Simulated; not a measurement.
Ideal-gas functions of `C#C[SiH2]N` at 800 K and 1 bar, from a frequency run at PBE0-D4/def2-TZVP.

Molar mass 71.15 g/mol, point group Cs (symmetry number 1), electronic degeneracy 1, moments of inertia 29.047, 156.989, 177.216 u Å². Harmonic wavenumbers (cm⁻¹, unscaled): 144, 173, 241, 355, 430, 556, 615, 723, 733, 770, 861, 904, 917, 929, 1585, 2155, 2244, 2246, 3464, 3601, 3693.

Use S(trans) = R[1.5 ln M + 2.5 ln T − 1.1517]; rotational temperatures θ = 24.2544 K / I; S(rot) = R[ln(√π/σ · √(T³/θAθBθC)) + 1.5]; for each mode x = 1.438777 ν̃/T, S = R[x/(eˣ − 1) − ln(1 − e⁻ˣ)] and H = RT x/(eˣ − 1); 1 cm⁻¹ = 0.0119627 kJ/mol; R = 8.31446 J/(mol·K).

Question: By hand: the entropy, in J/(mol·K).

Answer: Translation 182.6. Rotation: θ = 0.835, 0.1545, 0.1369 K, giving 117.4. Vibration, mode by mode: 19.57, 18.06, 15.33, 12.18, 10.66, 8.65, 7.89, 6.69, 6.59, 6.24, 5.46, 5.13, 5.04, 4.95, 1.95, 0.86, 0.75, 0.75, 0.12, 0.10, 0.08, in all 137.1. Electronic 0.0. Sum 437.1 J/(mol·K).

Question: By hand: H − E and G − E in kJ/mol, counted from the electronic energy.

Answer: Zero-point energy ½ × 27339 × 0.0119627 = 163.5; thermal vibration 56.5; translation, rotation and pV give 4 RT = 26.6. H − E = 246.6 kJ/mol, and G − E = 246.6 − 800 × 437.1/1000 = -103.1 kJ/mol.

Vibration gives 31 % of the entropy, 19.6 J/(mol·K) of it from the mode under 150 cm⁻¹: soft modes count most, and the harmonic formula is weakest for them. The sum counts one conformer and one mirror image; others add a mixing term.

Wall times of runs on this molecule (9 atoms): PBE0-D4/def2-TZVP relaxation, 31 s; PBE0-D4/def2-TZVP vibrational analysis, 2.8 min. They ran on 2 threads of Intel Xeon Platinum 8259CL. The hosts were shared with other jobs. The program was a development build.
